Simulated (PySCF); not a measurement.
This PySCF input asks for the NMR shieldings of SMILES CCC[AsH]CC, C₅H₁₃As; the geometry comes from GFN2-xTB.

```python
import basis_set_exchange as bse
import numpy as np
from pyscf import gto, dft
from pyscf.prop import nmr

atoms = """
C    -3.313739   -0.125899    0.447049
C    -2.038910   -0.674291   -0.183739
C    -0.838741    0.229942    0.074758
As    0.816537   -0.460206   -0.778795
C     2.082614    0.671633    0.256396
C     3.525970    0.211503    0.095674
H    -4.155540   -0.785135    0.246519
H    -3.197848   -0.036196    1.525745
H    -3.545665    0.858699    0.044890
H    -1.832142   -1.670117    0.221438
H    -2.184622   -0.782804   -1.263740
H    -0.682364    0.347000    1.150778
H    -1.038004    1.225859   -0.335160
H     0.943769   -1.642511    0.154537
H     1.801926    0.666305    1.312913
H     1.981170    1.700923   -0.103134
H     3.822013    0.246433   -0.952963
H     4.205217    0.843925    0.666627
H     3.638556   -0.815813    0.443073
"""
names = dict.fromkeys(["C", "As", "H"], "pcSseg-1")
basis = {el: gto.basis.parse(bse.get_basis(n, elements=[el], fmt="nwchem")) for el, n in names.items()}
mol = gto.M(atom=atoms, basis=basis, charge=0, verbose=0)
mf = dft.RKS(mol, xc="PBE0")
mf.grids.level = 2
mf.grids.alignment = dft.numint.BLKSIZE   # the property module wants whole blocks of grid points
mf.conv_tol = 1e-9
mf.kernel()

calc = nmr.RKS(mf)   # GIAO
C = mf.mo_coeff
Co = C[:, mf.mo_occ > 0]
resp = mf.gen_response(singlet=True, hermi=2)
def vind(x):   # induced exchange potential for any number of trial vectors
    d = np.einsum("pi,xij,qj->xpq", C, 2 * x.reshape(-1, C.shape[1], Co.shape[1]), Co, optimize=True)
    return np.einsum("xpq,pi,qj->xij", resp(d - d.transpose(0, 2, 1)), C, Co, optimize=True).ravel()
mo1, _ = nmr.rhf.solve_mo1(calc, with_cphf=vind)
sigma = calc.kernel(mo1)
for i, s in enumerate(sigma):   # ppm
    print("%2d %-2s %9.2f" % (i, mol.atom_pure_symbol(i), np.trace(s) / 3))
```

**Question.** What are the results?

**Answer.** 
```
 0 C     167.13
 1 C     160.37
 2 C     154.71
 3 As   1501.11
 4 C     163.80
 5 C     171.44
 6 H      30.34
 7 H      30.69
 8 H      30.73
 9 H      30.29
10 H      30.10
11 H      29.91
12 H      30.39
13 H      28.53
14 H      29.70
15 H      30.26
16 H      30.41
17 H      30.15
18 H      30.61
```

These numbers come from an equivalent density-fitted implementation of the same equations, which agrees with the script to about 0.01 ppm for H and up to a few tenths of a ppm for heavy atoms, so last digits may differ.

Relativistic effects, spin–orbit coupling among them, are left out; they matter for As and for the light atoms bonded to it.

Size and cost of the density-fitted run: 191 basis functions, 58 s wall time on 1 thread of an Arm Neoverse N1, shared host; peak memory 0.82 GiB.
